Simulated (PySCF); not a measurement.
Molecule: gallium tribromide, Br3Ga.

Atom-mapped SMILES (the numbers label the heavy atoms): `[Br:1][Ga:2]([Br:3])[Br:4]`.

Geometry PBE0-D3(BJ)/def2-SVP throughout; GIAO in PySCF, gas phase, one conformer, non-relativistic; equivalent atoms averaged; basis pcSseg-2.

**Question.** How do the shifts δ (against HBr, GaH4- at the same level) depend on the functional? (ppm; last column core-seconds on shared hosts with different chips, so compare them loosely)

**Answer.** 
| functional | kind | Br1/Br3/Br4 | Ga2 | core-s |
| --- | --- | --- | --- | --- |
| HF | Hartree–Fock | -23.9 | 318.9 | 22 |
| LDA | LDA | 516.4 | 468.3 | 33 |
| PBE | GGA | 391.0 | 423.8 | 34 |
| BLYP | GGA | 412.4 | 433.8 | 33 |
| BP86 | GGA | 409.1 | 425.0 | 33 |
| OPBE | GGA | 264.0 | 358.0 | 34 |
| KT2 | GGA | 392.6 | 411.1 | 35 |
| KT3 | GGA | 294.7 | 369.5 | 33 |
| B97-D | GGA | 365.3 | 400.5 | 35 |
| B3LYP | global hybrid | 301.0 | 418.4 | 26 |
| PBE0 | global hybrid | 255.6 | 400.7 | 27 |
| mPW1PW91 | global hybrid | 255.1 | 399.6 | 27 |
| WP04 | global hybrid | 224.2 | 334.2 | 45 |
| B97-2 | global hybrid | 248.8 | 384.9 | 46 |
| BHandHLYP | global hybrid | 164.1 | 384.0 | 45 |
| CAM-B3LYP | range-separated hybrid | 244.3 | 432.8 | 60 |
| wB97X-D | range-separated hybrid | 223.4 | 422.1 | 67 |
| LC-wPBE | range-separated hybrid | 154.5 | 424.4 | 68 |

**Question.** Which nucleus moves most, in ppm?

**Answer.** Br1/Br3/Br4 (bromine bonded to Ga): from -23.9 ppm with HF to 516.4 ppm with LDA. The smallest spread is 149.4 ppm, at Ga2.

Relativistic effects, spin–orbit coupling among them, are left out; they matter for Br, Ga and for the light atoms bonded to it.

Hardware for the timed runs behind this: one thread of AMD EPYC 9R14 (where recorded). Some machines were shared with other jobs.
